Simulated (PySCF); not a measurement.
**Radial density of Hs¹⁰²⁺ (hassium, charge +102)**

TPSS, [He] 2s2 2p2, high-spin 3P determinant. Computed with PySCF 2.14 in an even-tempered Gaussian basis (17 s from 110 bohr⁻², ratio 2.2; 10 p from 140 bohr⁻², ratio 2.2; 5 d from 500 bohr⁻², ratio 2.4; 5 f from 740 bohr⁻², ratio 2.4; 4 g from 1100 bohr⁻², ratio 2.4), with the non-relativistic Hamiltonian (point nucleus).

```csv
r (bohr),4πr²ρ (e/bohr),4πr²(ρα − ρβ)
0.000223,0.5293,0.0000
0.000374,1.449,0.0001
0.000630,3.880,0.0003
0.00106,10.00,0.0016
0.00178,24.20,0.0100
0.00300,52.60,0.0667
0.00504,95.46,0.4224
0.00848,128.0,2.3377
0.0143,107.0,10.0982
0.0240,65.87,28.7417
0.0404,78.50,40.7563
0.0679,45.61,17.9437
0.114,3.345,1.1064
0.192,0.009979,0.0026
```

A non-relativistic calculation at this Z misses sizeable relativistic shifts. Spin-orbit coupling is strong in this species (close to jj coupling), so the high-spin LS determinant is a model state, not a physical level.
